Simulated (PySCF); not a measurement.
# Polarisability and C₆ of U⁶⁵⁺ (uranium, charge +65)

[Ar] 3d9, 2D determinant. Calculation: PySCF 2.14, in an even-tempered Gaussian basis (16 s from 19 bohr⁻², ratio 2.5; 10 p from 25 bohr⁻², ratio 2.5; 7 d from 25 bohr⁻², ratio 2.5; 4 f from 100 bohr⁻², ratio 2.7; 3 g from 150 bohr⁻², ratio 2.7); no relativity, point nucleus. Coupled (time-dependent) response in atomic units; α is the mean over directions.

```tsv
method	mean α (bohr³)	α xx, yy, zz	C₆ (like pair)	S(−4)
UHF	0.0007539	0.0008715, 0.0008715, 0.0005185	4.585e-05	7.990e-07
PBE0	0.0007595	0.0008788, 0.0008788, 0.0005208	4.598e-05	8.656e-07
```

S(−4) is the Cauchy moment in α(ω) = α(0) + S(−4) ω² + …

Spin-orbit coupling is absent.

α(iu) at UHF:

```csv
u (hartree),α(iu) (bohr³)
0,0.0007538
10.0,0.0006930
20.0,0.0006109
40.0,0.0005275
60.0,0.0004827
80.0,0.0004447
100,0.0004083
150,0.0003243
200,0.0002555
300,0.0001625
500,7.774e-05
```

A single London oscillator, α(iu) = α/(1 + u²/ω²), gives C₆ = (3/4) ω α². Matching the computed C₆ needs ω = 4 × 4.585e-05 / (3 × 0.0007539²) = 108 hartree.

For an ion, C₆ is the dispersion term alone; charge-induced terms of lower order in 1/R come first.

The components differ because the open shell of this determinant is not spherical; for a pure term their mean is the scalar polarisability.

A non-relativistic calculation at this Z misses sizeable relativistic shifts. Spin-orbit coupling, absent here, splits the open shell strongly.
